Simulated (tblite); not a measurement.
Compound: C3H15NOSi3.
Geometry (GFN2-xTB, Å), atoms numbered from 1 in this order:
```xyz
23
C3H15NOSi3 angstrom
C     -2.3568   -0.3357   -0.8244
C     -1.0865    0.3849   -0.3703
Si    -1.5059    1.7743    0.8598
Si     0.1900   -0.8505    0.3205
N      0.5586   -2.2349   -0.6610
O     -0.5459   -1.4104    1.6707
C      1.8692   -0.0351    0.6697
Si     2.6622    0.8719   -0.7872
H     -3.0837    0.3646   -1.2342
H     -2.8184   -0.8500    0.0149
H     -2.1340   -1.0766   -1.5922
H     -0.6390    0.8552   -1.2520
H     -2.1231    1.2380    2.0724
H     -2.4563    2.6941    0.2177
H     -0.2936    2.5257    1.2023
H     -0.1970   -2.8622   -0.8877
H      1.1364   -2.0993   -1.4738
H     -0.1482   -2.1245    2.1617
H      2.5583   -0.8025    1.0210
H      1.7481    0.6662    1.4937
H      2.8430   -0.0444   -1.9209
H      3.9833    1.3788   -0.3981
H      1.8344    1.9995   -1.2235
```

Calculated harmonic vibrations of the isolated species, GFN2-xTB (tblite), most abundant isotopes, no scaling. Errors from tens to a few hundred cm⁻¹ against measured bands are possible. Modes of hydrogen on silicon can be 10 to 20 % off. One conformer, not necessarily the lowest.

Harmonic wavenumbers (cm⁻¹): 28.8, 33.2, 94.0, 102.6, 114.1, 128.7, 156.9, 180.2, 201.9, 209.4, 226.0, 238.4, 252.9, 282.3, 299.8, 346.8, 489.5, 497.8, 525.2, 549.4, 567.2, 626.7, 694.2, 701.1, 770.1, 781.9, 785.6, 790.2, 793.5, 797.1, 801.0, 803.5, 816.0, 848.2, 877.5, 893.8, 992.7, 1025.7, 1052.0, 1082.7, 1145.3, 1157.5, 1279.8, 1418.7, 1457.2, 1513.7, 1518.2, 1524.0, 2201.5, 2209.2, 2224.7, 2228.1, 2244.5, 2269.6, 2917.7, 2981.2, 2989.2, 2994.7, 3003.3, 3035.7, 3472.2, 3516.0, 3667.0.

A = 1291, B = 845.0, C = 667.1 MHz; mass 165.046 u (most abundant isotopes); point group C1, symmetry number 1.

**Question.** Zero-point energy?

**Answer.** ½Σν̃ = 37214 cm⁻¹ = 445.17 kJ/mol.

**Question.** Entropy at 298.15 K, 1 bar (ideal gas, RRHO, classical rotation)?

**Answer.** Translation 172.54, rotation 127.48, vibration 210.22: S = 510.2 J/(mol K).

**Question.** And Cp and H(298.15 K) − H(0)?

**Answer.** Cp = 234.34 J/(mol K), of which vibrations give 201.08 (their classical limit is 63 R = 523.8); H(298.15 K) − H(0) = 41.94 kJ/mol without the zero-point energy, 32.02 from vibrations.

**Question.** What must be added to the electronic energy to get the Gibbs energy at 298.15 K and 1 bar?

**Answer.** ZPE + [H(298.15 K) − H(0)] − T·S = 445.17 + 41.94 − 152.13 = 334.98 kJ/mol.

**Question.** Blend soft modes into free rotors: weight 1/[1 + (100 cm⁻¹/ν̃)⁴] for the oscillator and the rest for a rotor with moment μB/(μ + B), μ = h/(8π²ν), B = 10⁻⁴⁴ kg m². What vibrational entropy results?

**Answer.** 191.94 J/(mol K) in place of 210.22, which changes −T·S at 298.15 K by +5.45 kJ/mol.

**Question.** Which modes carry the vibrational entropy at 298.15 K?

**Answer.** 28.8 cm⁻¹: 24.73; 33.2 cm⁻¹: 23.55; 94.0 cm⁻¹: 14.96; 102.6 cm⁻¹: 14.24; 114.1 cm⁻¹: 13.38; 128.7 cm⁻¹: 12.41 J/(mol K); the other 57 give 106.96 together.

Hindered rotation and anharmonicity are outside this model. Other conformers, if any are populated, would add a mixing term that is left out. The structure is chiral; the term R ln 2 for an equal mix with its mirror image is left out.

The run took 1.4 s wall on one thread, Arm Neoverse V1 (aarch64), shared host with 32 logical CPUs at a one-minute load of 20. The figure is for the frequency step alone.
